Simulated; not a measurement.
Total energies of cis-Co(H2O)2(tfac)2 (C₁₀H₁₂CoF₆O₆) from the program at PBE-D4/def2-TZVP, gas phase (1 Eh = 27.2114 eV = 2625.5 kJ/mol). The reference geometry is relaxed at PBE-D4/def2-SVP.

| state | geometry | energy (Eh) |
| --- | --- | --- |
| charge 0 quartet | reference | -2820.53183 |
| charge 1 quintet | reference | -2820.26154 |
| charge 1 quintet | relaxed at PBE-D4/def2-SVP | -2820.27655 |
| charge -1 triplet | reference | -2820.58629 |
| charge 0 doublet | relaxed at PBE-D4/def2-SVP | -2820.53271 |
| free Co atom (quartet) | – | -1382.48419 |
| free O atom (triplet) | – | -75.00967 |
| free H atom (doublet) | – | -0.49962 |
| free C atom (triplet) | – | -37.79597 |
| free F atom (doublet) | – | -99.66912 |

Single mean-field runs in def2-TZVP are fitted with def2-universal-jkfit.

Other spin states of the ions weren't run at this level and may lie lower.

**Question.** Work out the vertical ionisation energy to the quintet.

**Answer.** E(charge 1 quintet) − E(charge 0 quartet) = -2820.26154 − (-2820.53183) = 0.27029 Eh = 7.35 eV. For comparison, −ε of the highest occupied level of the spin that leaves is 4.60 eV at this level, 2.75 eV less.

**Question.** Work out the vertical electron affinity, to the triplet.

**Answer.** E(charge 0 quartet) − E(charge -1 triplet) = -2820.53183 − (-2820.58629) = 0.05446 Eh = 1.48 eV. The basis lacks diffuse functions, which makes affinities too small.

**Question.** Give the fundamental gap IE − EA, the Mulliken electronegativity (IE + EA)/2 and the hardness (IE − EA)/2.

**Answer.** From the values in Eh: IE − EA = 0.27029 − 0.05446 = 0.21583 Eh = 5.87 eV; (IE + EA)/2 = 4.42 eV; (IE − EA)/2 = 2.94 eV.

**Question.** How much does the charge 1 quintet relax, and what is the adiabatic ionisation energy?

**Answer.** Relaxation: -2820.26154 − (-2820.27655) = 0.01501 Eh = 0.41 eV. Adiabatic ionisation energy: 0.25528 Eh = 6.95 eV, without zero-point energy. 

**Question.** Which of the charge 0 states is lowest, and how far above it are the others?

**Answer.** The doublet, but by less than the method's error, so the order isn't settled. quartet: -2820.53183 − (-2820.53271) = 0.00088 Eh = 2.3 kJ/mol.

**Question.** What is the binding energy per atom against free atoms?

**Answer.** Atoms: 1 × (-1382.48419) + 6 × (-75.00967) + 12 × (-0.49962) + 10 × (-37.79597) + 6 × (-99.66912) = -2814.51207 Eh. Binding: -2814.51207 − (-2820.53183) = 6.01976 Eh = 163.81 eV, or 4.68 eV for each of 35 atoms (no zero-point energy, no counterpoise term).

At PBE-D4/def2-TZVP the charge -1 triplet is spin-contaminated (final ⟨S²⟩ up to 2.28, 2.00 for a pure state). At PBE-D4/def2-TZVP the highest occupied level of the charge -1 triplet lies above zero (up to 0.85 eV). By energy differences its removal costs 1.48 eV (vertical, to the charge 0 quartet, at PBE-D4/def2-TZVP); self-interaction error and the lack of diffuse functions both raise the level.

Timing: 5 timed runs behind this (PBE-D4/def2-TZVP single point; inputs of 35 atoms) needed 10 to 16 s of wall time each (median 11 s), on one NVIDIA H100 GPU, with 2 threads of AMD EPYC 7R13. Launch command: `dft run in.yaml --threads 2 --pin off --events-out ev --progress --plain --max-ram 22528MiB --backend cuda --devices 0, --max-vram 18GiB`. The hosts and some GPUs were shared, and the program was a development build.
